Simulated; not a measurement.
Gas-phase electronic energies from the program, PBE0-D4/def2-TZVP geometries. CBS: MP2 limit from def2 TZ/QZ plus the TZ coupled-cluster correction, frozen cores. DFT in def2-TZVPP. Each species was taken in one conformer, which may not be the lowest.

Consider the substitution at a C–C bond: `CC(=O)C(C)C` + `FCN[SiH3]` → `CN([SiH3])CF` + `CC(C)C=O`.

| level | ΔE (kJ/mol) | difference from CCSD(T)/CBS |
| --- | --- | --- |
| PBE-D4 | 51.1 | -2.6 |
| ωB97X-V | 52.2 | -1.5 |
| B2PLYP | 51.3 | -2.4 |
| HF/def2-TZVPP | 52.3 | -1.4 |
| MP2/def2-TZVPP | 52.8 | -0.9 |
| CCSD/def2-TZVPP | 51.4 | -2.3 |
| CCSD(T)/def2-TZVPP | 51.2 | -2.5 |
| HF/def2-QZVPP | 52.5 | -1.2 |
| HF/CBS(def2) | 52.5 | -1.2 |
| CCSD/CBS(def2) | 53.9 | 0.2 |
| CCSD(T)/CBS | 53.7 | 0 |

Largest T1 diagnostic among the species: 0.012.

CCSD(T)/CBS has its own doubt, a few kJ/mol and more with outer-core shells, so smaller differences from it don't rank the levels.

Wall-clock times of runs on species here: PBE0-D4/def2-TZVP vibrational analysis (2 runs), 2.2 to 2.4 min each. They ran on 2 to 4 threads of Arm Neoverse V1 or Intel Xeon Platinum 8375C. Shared hosts; development build.
